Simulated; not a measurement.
Species: Pa LXX. Configuration: [Ar] 3d4.

Calculated with a radial shooting solver on a logarithmic mesh with Libxc functionals: Dirac Kohn-Sham, PBE, spin-unpolarised, spherical densities, point nucleus; open shells are shared between the two j in proportion to 2j + 1.

Energy parts (eV):
| part | energy |
|---|---|
| total | -601641.82 |
| kinetic | 759276.63 |
| electron-nucleus | -1423412.23 |
| Hartree | 69806.18 |
| exchange-correlation | -7312.40 |

Orbitals (lengths in bohr, moments of r in powers of bohr; <r^-3> diverges for s and p1/2):
orbital  occ.  eigenvalue (eV)       <r^4>  <1/r>  <r^-3>  small-component weight
1s1/2       2        -118157.1   2.068e-07  120.7       -                1.24e-01
2s1/2       2        -26199.48  0.00002748  30.59       -                2.95e-02
2p1/2       2        -25481.52  0.00001574  30.43       -                2.96e-02
2p3/2       4        -21812.48  0.00002889  22.64   34420                2.52e-02
3s1/2       2        -9964.296   0.0008286  11.69       -                1.11e-02
3p1/2       2        -9675.051   0.0006873  11.58       -                1.10e-02
3p3/2       4        -8736.946    0.001028  9.482    9572                9.78e-03
3d3/2     1.6        -8336.515   0.0006065  9.345    1729                9.55e-03
3d5/2     2.4        -8135.601   0.0006809  8.917    1343                9.26e-03

The highest occupied level is 3d5/2 at -8135.6 eV. The density falls to 0.001 e/bohr^3 at r = 0.49 bohr. Summed over all electrons, <r^2> = 0.3010 bohr^2, which gives a Langevin (diamagnetic) susceptibility term of -0.238 x 10^-6 cm^3/mol.

The run behind this took 0.08 s on one thread (processor not recorded).
